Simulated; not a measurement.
The seaborgium ion Sg2+, 104 electrons, occupied as [Rn] 5f14 6d3 7s1. Method: Dirac Kohn-Sham, PBEsol, spin-unpolarised, spherical densities, point nucleus; open shells fill j = l - 1/2 first; computed with a radial shooting solver on a logarithmic mesh with Libxc functionals.

Normalised radial functions P(r) = r R(r) (large component), r in bohr:

r	6s1/2	6d5/2	7p1/2
0.0004742	0.0794	0.0000	0.0058
0.0006531	0.0947	0.0000	0.0073
0.0008922	0.1113	0.0000	0.0092
0.001229	0.1294	0.0000	0.0117
0.001679	0.1469	0.0000	0.0149
0.002312	0.1621	0.0001	0.0194
0.003158	0.1706	0.0002	0.0251
0.004349	0.1669	0.0006	0.0329
0.005942	0.1437	0.0013	0.0426
0.008182	0.0917	0.0031	0.0545
0.01118	0.0092	0.0069	0.0666
0.01539	-0.1009	0.0151	0.0756
0.02103	-0.2037	0.0306	0.0740
0.02896	-0.2452	0.0588	0.0515
0.03957	-0.1560	0.1000	0.0028
0.05449	0.0790	0.1473	-0.0639
0.07444	0.3099	0.1678	-0.1040
0.1025	0.2724	0.1113	-0.0610
0.14	-0.1280	-0.0407	0.0625
0.1929	-0.4679	-0.2053	0.1431
0.2635	-0.1397	-0.1881	0.0336
0.3628	0.5567	0.0797	-0.1704
0.4997	0.4680	0.3331	-0.1454
0.6826	-0.4925	0.2256	0.1420
0.9401	-1.1600	-0.2133	0.3225
1.284	-0.9408	-0.6209	0.1216
1.769	-0.3998	-0.7627	-0.3153
2.416	-0.0936	-0.6290	-0.6250
3.327	-0.0099	-0.3609	-0.6079
4.546	-0.0004	-0.1386	-0.3547
6.26	0.0000	-0.0297	-0.1145
8.552	0.0000	-0.0031	-0.0184

6s1/2: eigenvalue -107.94 eV, 5 radial nodes at r = 0.0115, 0.0496, 0.129, 0.280, 0.590 bohr, <r> = 1.08 bohr, 90 % of the charge inside 1.53 bohr. 6d5/2 (empty): eigenvalue -19.092 eV, 3 radial nodes at r = 0.130, 0.336, 0.817 bohr, <r> = 2.13 bohr, 90 % of the charge inside 3.21 bohr. 7p1/2 (empty): eigenvalue -15.380 eV, 5 radial nodes at r = 0.0401, 0.121, 0.277, 0.594, 1.41 bohr, <r> = 3.15 bohr, 90 % of the charge inside 4.53 bohr.

Cost: the run behind this took 0.28 s on one thread (processor not recorded).
